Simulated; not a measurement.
Mc, 115 electrons, occupied as [Rn] 5f14 6d8 7s2 7p5 (a chosen configuration; the ground configuration is not known). Calculated with a radial shooting solver on a logarithmic mesh with Libxc functionals: Dirac Kohn-Sham, PBEsol, spin-unpolarised, spherical densities, point nucleus; open shells fill j = l - 1/2 first.

Radial electron density D(r) = 4 pi r^2 rho(r):

| r (bohr) | D(r) (e/bohr) |
|---|---|
| 0.0008282 | 81.09 |
| 0.001141 | 106.6 |
| 0.001583 | 137.1 |
| 0.00218 | 168.6 |
| 0.003003 | 197.1 |
| 0.004135 | 215.4 |
| 0.005695 | 216.9 |
| 0.007842 | 201.1 |
| 0.0108 | 181.2 |
| 0.01487 | 180.9 |
| 0.02065 | 210.5 |
| 0.02843 | 234.3 |
| 0.03916 | 214.5 |
| 0.05392 | 195.9 |
| 0.07426 | 231.2 |
| 0.1023 | 222.8 |
| 0.1408 | 169.6 |
| 0.1939 | 188.4 |
| 0.2692 | 139.6 |
| 0.3708 | 80.43 |
| 0.5106 | 78.73 |
| 0.7031 | 50.60 |
| 0.9683 | 27.14 |
| 1.333 | 14.59 |
| 1.836 | 7.402 |
| 2.529 | 3.470 |
| 3.511 | 1.310 |
| 4.835 | 0.3472 |
| 6.658 | 0.05025 |
| 9.169 | 0.003103 |

D(r) has 5 maxima, at r = 0.00497, 0.0291, 0.0851, 0.202, 0.460 bohr, and minima at 0.0128, 0.0514, 0.147, 0.395 bohr, inside which lie 2.30, 10.46, 30.19, 63.81 electrons.

Run time: the calculation behind this took 0.35 s of wall time on one thread of Arm Neoverse N1. The host was shared, so the time is rough.
